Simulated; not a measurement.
FK, triplet, at the geometry of the source list (a higher spin typed on purpose: for a closed-shell molecule this is an excited state).

Here is a job for the program.
Input:
```yaml
crystal:
  periodic: [false, false, false]
  atoms:
    - {symbol: K, position_ang: [-0.53980000, -0.44520000, -0.72920000]}
    - {symbol: F, position_ang: [0.53980000, 0.44520000, 0.72920000]}
basis:
  gaussian:
    orbitals: def2-TZVPP
hamiltonian:
  xc: {name: SVWN5}
magnetization: {spin_polarized: true, initial_magnetization: 2}
```

### Question
What is the computed number of basis functions (SVWN5/def2-TZVPP run with an electronic-structure code)?

### Answer
64

### Question
What <S^2> does SVWN5/def2-TZVPP give?

### Answer
2.001

### Question
Estimate the total energy that SVWN5/def2-TZVPP returns for this input.

### Answer
-1394.531680 Ry
